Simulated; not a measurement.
Input (CAM-B3LYP/def2-TZVPD):

Input:
```yaml
crystal:
  periodic: [false, false, false]
  atoms:
    - {symbol: Al, position_ang: [-0.00000000, -0.00000000, -0.11870982]}
    - {symbol: H, position_ang: [0.00000000, 0.00000000, 1.54322771]}
basis:
  gaussian:
    orbitals: def2-TZVPD
hamiltonian:
  xc: {name: CAM-B3LYP}
output: {forces: true}
```

Output:

```
WARN dft: RAYON_NUM_THREADS=1 ignored (pool sized by the plan → 1); use --threads N
Functional definition: CAM-B3LYP
integrals: 0.01 GiB planned
324 factors; their error is unknown
integrals: 0.04 GiB planned
123 factors; integrals over basis functions are off by at most 1.1e-4 eV
mean field: 0.10 GiB planned
mean field evaluation 1: about -6611.4881 eV, gradient 9.0e0 eV
mean field evaluation 2: about -6611.8664 eV, gradient 2.5e0 eV
mean field evaluation 4: about -6611.8942 eV, gradient 1.6e-1 eV
mean field evaluation 8: about -6611.9028 eV, gradient 3.7e-3 eV
mean field -6611.90282349 eV, -242.9829470544 hartree, gradient 5.8e-5 eV, S^2 0.000000; 0 other end points of the search recorded, 0 dependent functions left out
the calculation of the forces begins
reference -6611.90290948 eV, -242.9829502146 hartree; 7, 7 occupied and 45, 45 virtual orbitals, 324 factors
Total energy: -6611.90290948 eV, -242.9829502146 hartree
Atom 0 at    -0.000000    -0.000000    -0.118710 Å, force     0.000000    -0.000000     0.076529 eV/Å
Atom 1 at     0.000000     0.000000     1.543228 Å, force    -0.000000    -0.000000    -0.076529 eV/Å
Dipole moment:    -0.000000    -0.000000    -0.041423 e Å
```
